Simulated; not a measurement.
# Cost against result

Saddle point of CH₅BO₃, closed shell (CH₅BO₃ ([CH3][O][B]([OH])[OH]) → BH₃O₂ ([OH][BH][OH]) + CH₂O ([CH2][O]); bonds formed: B1–H4; bonds broken: B1–O2, C3–H4), PBE0-D4/def2-TZVP structure:

```
10
angstrom
B -0.6077 -0.0212 -0.0315
O 1.1652 -0.6469 -0.1350
C 1.2833 0.5320 0.2700
H -0.2635 1.0774 0.5003
O -0.9965 0.1990 -1.3325
O -1.1721 -0.8634 0.9032
H 1.4815 1.3555 -0.4339
H 1.5128 0.7476 1.3258
H -1.3377 -0.5864 -1.7643
H -1.0653 -1.7935 0.6977
```

Barriers are electronic and count from the start structure reached by relaxing down the imaginary mode.

Computed with an electronic-structure code (basis: as named in each row); correlated methods freeze the cores. B3LYP uses VWN-RPA correlation. Extrapolation: Hartree–Fock as exp(−7.88 √X), correlation as X^−2.97.

Times are rough, for one single point on 4 threads of a shared host (AMD EPYC).

The estimate by CCSD(T) at an estimated basis limit (MP2 extrapolated from triple and quadruple zeta, plus CCSD(T) − MP2 in triple zeta) is 3.611 eV.

```tsv
method	basis	time (s)	barrier (eV)	method less estimate
HF	STO-3G	under 1	5.452	1.842
PBE-D4	STO-3G	under 1	4.321	0.710
SPW92	def2-SVP	1	3.293	-0.317
B3LYP-D4	6-31G	1	3.842	0.231
PBE-D4	def2-SVP	2	3.192	-0.419
PBE0-D4	def2-SVP	2	3.456	-0.155
SPW92	def2-TZVPP	2	3.315	-0.295
PBE-D4	def2-TZVPP	4	3.216	-0.395
B3LYP-D4	def2-TZVPP	4	3.494	-0.117
BLYP-D4	def2-TZVPP	4	3.291	-0.320
wB97M-V	def2-SVP	6	3.510	-0.100
PBE0-D4	def2-TZVPP	6	3.455	-0.155
BHLYP-D4	def2-TZVPP	6	3.745	0.134
CAM-B3LYP-D4	def2-TZVPP	6	3.635	0.024
r2SCAN-D4	def2-TZVPP	6	3.394	-0.217
r2SCAN0-D4	def2-TZVPP	7	3.561	-0.050
PBE-QIDH	def2-TZVPP	9	3.607	-0.004
CCSD(T)	def2-SVP	10	3.627	0.016
B2PLYP	def2-TZVPP	10	3.550	-0.061
RPA on PBE	def2-TZVPP	10	3.464	-0.147
wB97X-V	def2-TZVPP	11	3.546	-0.064
wB97M-V	def2-TZVPP	11	3.513	-0.098
B97M-V	def2-TZVPP	13	3.510	-0.100
MP2	def2-QZVPP	35	3.623	0.012
CCSD(T)	def2-TZVPP	200	3.568	-0.042
```

All methods are single points on the PBE0-D4 structures.

T1 diagnostic: at most 0.016.

Labels in which every atom is bracketed show which atoms are joined, not bond orders.
